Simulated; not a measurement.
Program: an electronic-structure code. Geometries: PBE0-D4/def2-TZVP. ΔE: electronic, gas phase. CBS: MP2 limit from def2 TZ/QZ plus the TZ coupled-cluster correction, frozen cores. This one scheme is used for every species. Functionals use def2-TZVPP. For Ge outer-core shells are correlated without core-valence functions, which leaves a few kJ/mol of doubt a bond. Scalar relativity is left out up to krypton.

Reaction (formal exchange of groups at a C–Al bond): `[CH3][AlH][SiH3]` + `F[CH](F)[GeH3]` → `C[C](F)(F)[GeH3]` + `[AlH2][SiH3]`

```
         level  ΔE (eV)
       PBE0-D4     0.18
CCSD/CBS(def2)     0.14
```

Problem. What does CCSD(T)/CBS give? (An estimate is asked.)

Solution. Computed: +0.14 eV. The listed levels differ from it by 0.04, 0.00 eV.

Largest T1 diagnostic among the species: 0.012.

The D4 term adds −0.04 eV with B3LYP and −0.02 eV with PBE0; it sums over pairs of atoms, weighted by their polarisabilities, and B3LYP, whose exchange is more repulsive, gets the larger term.

B3LYP here is the variant with VWN-RPA as its local correlation; programs differ in this.

CCSD(T)/CBS has its own doubt, a few kJ/mol and more with outer-core shells, so smaller differences from it don't rank the levels.

Wall times of runs on species here (7 to 11 atoms): PBE0-D4/def2-TZVPP single point (4 runs), 1.7 to 3.8 s each on 2 to 4 threads; PBE0-D4/def2-TZVP vibrational analysis (3 runs), 44 s to 2.2 min each on 2 threads. They ran on Arm Neoverse V1 or Arm Neoverse V2 (where recorded). Some hosts were shared, so the times are rough. The program was a development build.
